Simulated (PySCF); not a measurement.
A survey of 29Si NMR shifts

Computational details: geometry: GFN2-xTB, σ from GIAO-PBE0/pcSseg-1, in PySCF (equivalent nuclei averaged, one computed conformer, in vacuum, non-relativistic Hamiltonian).

Shieldings were converted by a linear fit to measured shifts: 29Si: δ = 279.94 − 0.822σ (rms 8.9 ppm, 72 shifts, 25.8 ppm with the 6 outliers that the fit left out vs TMS, solution or neat liquid). A few per cent of atoms miss by over 2 rms, more outside the fitted compound classes.

Question: Give the 29Si shifts of `FC[SiH2]O[SiH2][SiH2]F`, `C=C1[SiH2][C@H]1C#CC`, `[SiH3][C@]12C=C[C@H]1C=C2`, `C=C=CCC#C[SiH3]`, `CO[Si@@](N)(O)c1ccco1`, `CN[Si@@H]1CSC[Si@H](S)N1`.

Answer: 
```json
{"compound": "[F:1][CH2:2][SiH2:3][O:4][SiH2:5][SiH2:6][F:7]", "environment": "Si6: silicon bonded to F, Si, 2 H", "δ (ppm)": "-10.0"}
{"compound": "[F:1][CH2:2][SiH2:3][O:4][SiH2:5][SiH2:6][F:7]", "environment": "Si3: silicon bonded to C, O, 2 H", "δ (ppm)": "-33.3"}
{"compound": "[F:1][CH2:2][SiH2:3][O:4][SiH2:5][SiH2:6][F:7]", "environment": "Si5: silicon bonded to O, Si, 2 H", "δ (ppm)": "-34.1"}
{"compound": "C=C1[SiH2][C@H]1C#CC", "environment": "silicon bonded to 2 C, 2 H, in a 3-membered ring", "δ (ppm)": "-118.4"}
{"compound": "[SiH3][C@]12C=C[C@H]1C=C2", "environment": "silicon bonded to C, 3 H", "δ (ppm)": "-67.8"}
{"compound": "C=C=CCC#C[SiH3]", "environment": "silicon bonded to C, 3 H", "δ (ppm)": "-88.8"}
{"compound": "CO[Si@@](N)(O)c1ccco1", "environment": "silicon bonded to C, N, 2 O", "δ (ppm)": "-52.3"}
{"compound": "[CH3:1][NH:2][Si@@H:3]1[CH2:4][S:5][CH2:6][Si@H:7]([SH:8])[NH:9]1", "environment": "Si7: silicon bonded to C, N, S, H, in a 6-membered ring", "δ (ppm)": "-24.2"}
{"compound": "[CH3:1][NH:2][Si@@H:3]1[CH2:4][S:5][CH2:6][Si@H:7]([SH:8])[NH:9]1", "environment": "Si3: silicon bonded to C, 2 N, H, in a 6-membered ring", "δ (ppm)": "-30.8"}
```

Question: Order these by 29Si shift, lowest first.
A. C=CC(C=O)(C[SiH3])C[SiH3]
B. C=C=CCC#C[SiH3]
C. C=C1[SiH2][C@H]1C#CC
D. C=CC#CC(=C)[SiH3]
E. C=C(OC)[SiH2]/N=C\C(=O)O

Answer: C (-118.4 ppm, silicon bonded to 2 C, 2 H, in a 3-membered ring), B (-88.8 ppm, silicon bonded to C, 3 H), A (-71.8 ppm, silicon bonded to C, 3 H), D (-60.7 ppm, silicon bonded to C, 3 H), E (-46.6 ppm, silicon bonded to C, N, 2 H).

Timing: 11 timed runs behind this (PBE0/pcSseg-1 NMR shielding; inputs of 15 to 23 atoms) took 23 s to 2.1 min of wall time each (median 40 s), on one thread of various AMD EPYC, Arm Neoverse and Intel Xeon processors. The hosts were shared, so the times are rough.
